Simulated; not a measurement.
PBE exchange is replaced step by step with exact exchange (0 % is PBE, 25 % PBE0; no dispersion term), basis def2-SVP. System: [Co(CNH)6]2+ (C₆H₆CoN₆²⁺). The state is a doublet with charge 2. Geometry: r2SCAN-D4/def2-SVP, each spin state at its own.

Geometry of the doublet:

Cartesian coordinates in Å:
```
Co 0.002 0.000 0.000
C 0.492 1.720 -0.592
N 0.795 2.780 -0.958
H 1.060 3.706 -1.277
C -0.488 -1.719 0.594
N -0.789 -2.779 0.962
H -1.052 -3.705 1.282
C -1.426 -0.017 -1.228
N -2.306 -0.027 -1.986
H -3.075 -0.036 -2.648
C 1.429 0.018 1.230
N 2.309 0.030 1.988
H 3.077 0.040 2.650
C -1.310 0.893 1.510
N -2.010 1.364 2.311
H -2.621 1.775 3.009
C 1.309 -0.893 -1.510
N 2.000 -1.367 -2.317
H 2.604 -1.781 -3.020
```

HOMO and LUMO are taken over both spins.

```json
{"exact exchange (%)": "5", "HOMO (eV)": "-11.97", "LUMO (eV)": "-9.80", "gap (eV)": "2.17", "⟨S²⟩": "0.759", "quartet − doublet (kJ/mol)": "156.3"}
{"exact exchange (%)": "10", "HOMO (eV)": "-12.38", "LUMO (eV)": "-9.51", "gap (eV)": "2.87", "⟨S²⟩": "0.760", "quartet − doublet (kJ/mol)": "132.2"}
{"exact exchange (%)": "15", "HOMO (eV)": "-12.78", "LUMO (eV)": "-9.20", "gap (eV)": "3.57", "⟨S²⟩": "0.760", "quartet − doublet (kJ/mol)": "108.3"}
{"exact exchange (%)": "35", "HOMO (eV)": "-14.37", "LUMO (eV)": "-7.82", "gap (eV)": "6.55", "⟨S²⟩": "0.761", "quartet − doublet (kJ/mol)": "18.3"}
```

Problem. Fit a straight line to the column «quartet − doublet (kJ/mol)» against the share of exact exchange and predict its value at 50 %.

Solution. With x = exact exchange (%) and y = quartet − doublet (kJ/mol): mean x = 16.25, mean y = 103.8; Σ(x − x̄)(y − ȳ) = -2377, Σ(x − x̄)² = 518.8; slope b = -4.582, intercept a = ȳ − b·x̄ = 178.3. The residuals of the fitted rows reach 1.3. At x = 50 the line gives 178.3 + (-4.582 × 50) = -50.8; the run gave -41.1, 9.7 more than the line.

Run times: 10 timed runs behind this (inputs of 19 atoms) took 2.7 to 9.5 s of wall time each (median 5.3 s), on one NVIDIA H100 GPU, with 2 threads of AMD EPYC 7R13. Launch command: `dft run in.yaml --threads 2 --pin off --events-out ev --progress --plain --max-ram 22528MiB --backend cuda --devices 0, --max-vram 18GiB`. The hosts and some GPUs were shared, and the program was a development build.
